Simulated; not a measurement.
A set of 12 reactions (ligand exchange), with CCSD(T)/CBS values in kJ/mol:

| reaction | ΔE |
| --- | --- |
| `B[O][Al]([OH])[F]` + `[AlH2][SH]` → `B[S][AlH2]` + `[OH][Al]([OH])[F]` | 55.6 |
| `OC[B](Cl)[GeH3]` + `[SiH3]N[SiH3]` → `[SiH3][N]([SiH3])[GeH3]` + `OCBCl` | -25.7 |
| `[F][GeH2][O][SiH3]` + `OC(F)(F)F` → `[F][GeH2][O]C(F)(F)F` + `O[SiH3]` | 15.5 |
| `CN(C)[CH2][AlH2]` + `C=C=N` → `C=C=[N][AlH2]` + `CN(C)C` | -140.9 |
| `[CH3][Al]([OH])[SH]` + HCl → `[OH][Al]([SH])[Cl]` + CH₄ | -163.1 |
| `CBO[SiH](N)F` + `N[SiH](F)S` → `N[Si@@H](F)S[Si@@H](N)F` + `CBO` | 37.7 |
| `F[SiH2][GaH2]` + `B1CN1` → `[GaH2][N]1BC1` + `F[SiH3]` | -67.9 |
| `C[SiH2][GeH2][F]` + `SS` → `C[SiH2]SS` + `[F][GeH3]` | -50.0 |
| `CO[SiH](C)[SiH3]` + `[SiH3][GaH][SH]` → `[SiH3][S][GaH][SiH3]` + `CO[SiH2]C` | -65.6 |
| `CB(N)[SiH2]Cl` + `CN[SiH2]F` → `CN([SiH2]F)[SiH2]Cl` + `CBN` | -81.6 |
| `BO[SiH2]N` + `N[SiH](F)S` → `N[SiH2]S[SiH](N)F` + `BO` | 29.0 |
| `O[SiH2][AlH2]` + `[OH][AlH2]` → `[AlH2][O][SiH2][AlH2]` + H₂O | -23.0 |

Gas-phase electronic energies from the program, PBE0-D4/def2-TZVP geometries. CCSD(T)/CBS is the MP2 limit (def2-TZVPP, def2-QZVPP) plus CCSD(T) − MP2 in def2-TZVPP, frozen cores. This one scheme is used for every species. Functionals use def2-TZVPP. B3LYP here is the variant with VWN-RPA as its local correlation; programs differ in this. For Ga, Ge outer-core shells are correlated without core-valence functions, which leaves a few kJ/mol of doubt a bond. Scalar relativity is left out up to krypton. Each species was taken in one conformer, which may not be the lowest.

**Question.** Give the mean, mean absolute and largest difference (level minus CCSD(T)/CBS, kJ/mol) for: PBE-D4, r2SCAN-D4, B3LYP-D4, ωB97X-V, ωB97M-V, B2PLYP, HF/def2-TZVPP, MP2/def2-TZVPP, SCS-MP2/def2-TZVPP, CCSD(T)/def2-TZVPP, HF/def2-QZVPP, SCS-MP2/def2-QZVPP, HF/CBS(def2), CCSD/CBS(def2). (Estimate.)

**Answer.** The program gave:
```json
{"level": "PBE-D4", "mean": "4.1", "mean absolute": "11.2", "largest": "21.1"}
{"level": "r2SCAN-D4", "mean": "0.7", "mean absolute": "4.2", "largest": "6.9"}
{"level": "B3LYP-D4", "mean": "1.6", "mean absolute": "3.1", "largest": "8.1"}
{"level": "ωB97X-V", "mean": "2.0", "mean absolute": "2.6", "largest": "5.5"}
{"level": "ωB97M-V", "mean": "1.0", "mean absolute": "2.3", "largest": "6.3"}
{"level": "B2PLYP", "mean": "1.2", "mean absolute": "3.7", "largest": "-10.1"}
{"level": "HF/def2-TZVPP", "mean": "0.6", "mean absolute": "12.9", "largest": "27.2"}
{"level": "MP2/def2-TZVPP", "mean": "-5.2", "mean absolute": "5.6", "largest": "-15.0"}
{"level": "SCS-MP2/def2-TZVPP", "mean": "-3.2", "mean absolute": "5.9", "largest": "-15.3"}
{"level": "CCSD(T)/def2-TZVPP", "mean": "0.5", "mean absolute": "1.9", "largest": "-4.3"}
{"level": "HF/def2-QZVPP", "mean": "0.6", "mean absolute": "13.9", "largest": "29.8"}
{"level": "SCS-MP2/def2-QZVPP", "mean": "-3.6", "mean absolute": "5.7", "largest": "-13.1"}
{"level": "HF/CBS(def2)", "mean": "0.6", "mean absolute": "14.1", "largest": "30.2"}
{"level": "CCSD/CBS(def2)", "mean": "1.0", "mean absolute": "1.8", "largest": "5.3"}
```

The largest T1 diagnostic in the set is 0.015, for `C=C=[N][AlH2]` (customary mark 0.02).

CCSD(T)/CBS is a level of theory with its own doubt, and the functionals carry their triple-zeta basis error, so these figures describe this set and don't rank the functionals.

Wall times of runs on species here (2 to 15 atoms): PBE-D4/def2-TZVPP single point (47 runs), 0.25 to 17 s each on 2 to 4 threads, plus one NVIDIA H100 GPU for 5 of the runs; B3LYP-D4/def2-TZVPP single point (47 runs), 0.25 to 18 s each on 2 to 4 threads, plus one NVIDIA H100 GPU for 5 of the runs; wB97X-V/def2-TZVPP single point (47 runs), 0.5 to 20 s each on 2 to 4 threads, plus one NVIDIA H100 GPU for 5 of the runs; MP2/def2-QZVPP single point (36 runs), 3.4 to 40 s each on 2 to 4 threads, plus one NVIDIA H100 GPU for 6 of the runs; PBE0-D4/def2-TZVP relaxation (47 runs), 0.65 s to 2.9 min each on 2 to 4 threads, plus one NVIDIA H100 GPU for 6 of the runs; PBE0-D4/def2-TZVP vibrational analysis (40 runs), 0.8 s to 5.3 min each on 2 to 4 threads, plus one NVIDIA H100 GPU for one of the runs. They ran on various AMD EPYC, Arm Neoverse and Intel Xeon processors (where recorded). Some hosts and some GPUs were shared, and the program was a development build.
